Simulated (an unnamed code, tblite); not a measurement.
Cost and result up the ladder for Ni tetraethynylporphyrin (C28H12N4Ni) (45 atoms). The state is a singlet with charge 0. Geometry: PBE-D4/def2-SVP.

```xyz
45

C    -4.037    4.531   -0.624
C    -3.224    3.621   -0.498
C    -2.280    2.562   -0.352
C    -2.512    1.347   -1.015
C    -3.671    1.130   -1.841
C    -3.569   -0.145   -2.321
C    -2.349   -0.686   -1.779
N    -1.695    0.230   -0.974
C    -1.918   -1.991   -2.060
C    -2.711   -2.814   -2.914
C    -3.393   -3.520   -3.649
C    -0.730   -2.510   -1.524
C    -0.281   -3.849   -1.803
C     0.895   -4.010   -1.124
C     1.143   -2.766   -0.443
N     0.144   -1.840   -0.686
C     2.277   -2.564    0.358
C     3.219   -3.625    0.506
C     4.029   -4.538    0.633
C     2.512   -1.348    1.016
C     3.673   -1.129    1.839
C     3.574    0.148    2.314
C     2.353    0.688    1.774
N     1.696   -0.230    0.973
C     1.922    1.993    2.055
C     2.716    2.818    2.906
C     3.398    3.526    3.639
C     0.731    2.510    1.524
C     0.279    3.848    1.806
C    -0.899    4.007    1.131
C    -1.146    2.764    0.448
N    -0.145    1.839    0.687
H    -4.753    5.334   -0.735
H    -4.450    1.879   -2.016
H    -4.244   -0.695   -2.983
H    -3.994   -4.142   -4.297
H    -0.817   -4.557   -2.442
H     1.554   -4.882   -1.073
H     4.743   -5.341    0.745
H     4.452   -1.878    2.014
H     4.252    0.700    2.973
H     3.999    4.151    4.284
H     0.817    4.556    2.444
H    -1.560    4.878    1.083
Ni    0.000    0.000    0.000
```

The unnamed code on 2 threads of AMD EPYC 7R13 on a shared host and a share (18 GiB) of an NVIDIA H100 80GB HBM3; xTB runs through tblite on one thread. Times are rough, summed over both states, and most runs start from the orbitals of an earlier one. No level here is sound enough to serve as a yardstick. The other state is a triplet at its own geometry.

The xTB rows come from tblite. B3LYP takes the VWN-RPA correlation. Correlated methods freeze 37 core orbitals; core or outer-core shells of Ni are correlated, in sets that lack core-valence functions. Single mean-field runs in def2-SVP are fitted with def2-universal-jkfit.

Run but left out: HF/def2-SVP, MP2/def2-SVP (singlet: restricted singlet, unstable towards broken spin symmetry).

Correlated methods converge slowly with the basis, most of all in double-zeta sets.

xTB has no spin-polarisation term.

| level | functions | triplet − singlet (eV) | remarks |
| --- | --- | --- | --- |
| RPA@PBE/def2-SVP | 539 | 0.40 | restricted SCF unstable in HF (singlet) |
| GFN1-xTB | 161 | 1.47 | – |
| PBE-D4/def2-SVP (with forces) | 539 | 0.92 | restricted SCF unstable in HF (singlet) |
| CAM-B3LYP-D4/def2-SVP | 539 | 0.30 | restricted SCF unstable in HF (singlet) |
| B3LYP-D4/def2-SVP | 539 | 0.38 | restricted SCF unstable in HF (singlet) |
| r2SCAN-D4/def2-SVP | 539 | 0.39 | restricted SCF unstable in HF (singlet) |
| GFN2-xTB | 149 | 1.45 | – |
| PBE0-D4/def2-SVP (with forces) | 539 | 0.13 | restricted SCF unstable in HF (singlet) |

**Question.** Estimate how long each takes.

**Answer.** B3LYP-D4/def2-SVP 15 s; PBE-D4/def2-SVP (with forces) 18 s; r2SCAN-D4/def2-SVP 21 s; CAM-B3LYP-D4/def2-SVP 22 s; PBE0-D4/def2-SVP (with forces) 25 s; RPA@PBE/def2-SVP 32 s. On shared hardware such times vary by a factor of up to 3.
